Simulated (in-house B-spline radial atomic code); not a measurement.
The outermost shell (largest non-relativistic mean radius) with and without relativity; Dirac values are averaged over j. Computed with an all-electron radial atomic-structure program (B-spline basis): non-relativistic Hartree-Fock and Dirac-Hartree-Fock, averages of the configuration (point nuclei without relativity, finite nuclei with it).

For ions that NIST doesn't list, the configuration is carried over from the isoelectronic series.

```
 ion      configuration  outermost shell  radius non-relativistic (bohr)  radius Dirac (bohr)  radius change (%)  level non-relativistic (eV)  level Dirac (eV)  spin-orbit splitting (eV)
 N4+           [He] 2s1               2s                          1.0525               1.0517          -0.074735                      -97.712           -97.777                          -
Ar4+       [Ne] 3s2 3p2               3p                          1.3449               1.3436          -0.093994                      -73.221           -73.245                    0.26767
Kr4+  [Ar] 3d10 4s2 4p2               4p                          1.6216               1.6132           -0.51796                      -62.628           -62.829                     0.9529
Es4+           [Rn] 5f9                ?                               ?                    ?                  ?                            ?                 ?                          ?
Ds4+  [Rn] 5f14 6d5 7s1                ?                               ?                    ?                  ?                            ?                 ?                          ?
Rg4+  [Rn] 5f14 6d5 7s2               7s                          2.5769               2.1188             -17.78                      -41.967           -52.383                          -
```

Fill in the row of Es4+.

outermost shell: 6p; radius non-relativistic (bohr): 1.6264; radius Dirac (bohr): 1.5184; radius change (%): -6.6389; level non-relativistic (eV): -68.985; level Dirac (eV): -74.853; spin-orbit splitting (eV): 17.252.

Fill in the row of Ds4+.

outermost shell: 7s; radius non-relativistic (bohr): 2.6781; radius Dirac (bohr): 2.1973; radius change (%): -17.952; level non-relativistic (eV): -40.076; level Dirac (eV): -50.112.

Cost: 12 timed runs behind this took 0.02 to 2.2 s of wall time each (median 0.25 s), on one thread (processor not recorded).
